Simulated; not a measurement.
Values are calculated unless marked as measured or tabulated.
Species: Sr. Configuration: [Kr] 5s1 5p(1/2: 1, 3/2: 0) (not the ground configuration).

Code: a radial shooting solver on a logarithmic mesh with Libxc functionals. Model: Dirac Kohn-Sham, PBE, spin-unpolarised, spherical densities, finite nucleus; Fermi nuclear charge, rms radius 4.224 fm.

Energy parts (Ry):
| part | energy |
|---|---|
| total | -6359.36632 |
| kinetic | 6550.59222 |
| electron-nucleus | -15342.55276 |
| Hartree | 2642.67026 |
| exchange-correlation | -210.07604 |

Orbitals (lengths in bohr, moments of r in powers of bohr; <r^-3> diverges for s and p1/2):
| orbital | occ. | eigenvalue (Ry) | <r^-3> | <1/r> | <r> | <r^4> |
|---|---|---|---|---|---|---|
| 1s1/2 | 2 | -1170.974 | - | 39.00 | 0.03916 | 0.00001103 |
| 2s1/2 | 2 | -158.6149 | - | 8.780 | 0.1722 | 0.002120 |
| 2p1/2 | 2 | -144.3556 | - | 8.751 | 0.1475 | 0.001435 |
| 2p3/2 | 4 | -139.3278 | 1712 | 8.411 | 0.1517 | 0.001574 |
| 3s1/2 | 2 | -24.61517 | - | 2.934 | 0.4919 | 0.1213 |
| 3p1/2 | 2 | -19.43691 | - | 2.825 | 0.4913 | 0.1325 |
| 3p3/2 | 4 | -18.66612 | 265.4 | 2.743 | 0.5018 | 0.1438 |
| 3d3/2 | 4 | -9.57961 | 36.23 | 2.520 | 0.4961 | 0.1843 |
| 3d5/2 | 6 | -9.44510 | 34.84 | 2.499 | 0.4998 | 0.1895 |
| 4s1/2 | 2 | -3.09840 | - | 0.9927 | 1.356 | 6.759 |
| 4p1/2 | 2 | -1.82661 | - | 0.8645 | 1.541 | 12.30 |
| 4p3/2 | 4 | -1.74099 | 29.55 | 0.8433 | 1.574 | 13.43 |
| 5s1/2 | 1 | -0.30525 | - | 0.2990 | 4.252 | 667.4 |
| 5p1/2 | 1 | -0.13592 | - | 0.2233 | 5.614 | 2131 |
| 5p3/2 | 0 | -0.13090 | 1.742 | 0.2191 | 5.715 | 2284 |

The highest occupied level is 5p1/2 at -1.849 eV. The electron density at the nucleus is 6.098e+04 e/bohr^3. Summed over all electrons, <r^2> = 83.29 bohr^2, which gives a Langevin (diamagnetic) susceptibility term of -66 x 10^-6 cm^3/mol. The density falls to 0.001 e/bohr^3 at r = 5.39 bohr.

The run behind this took 0.12 s of wall time on one thread (processor not recorded).
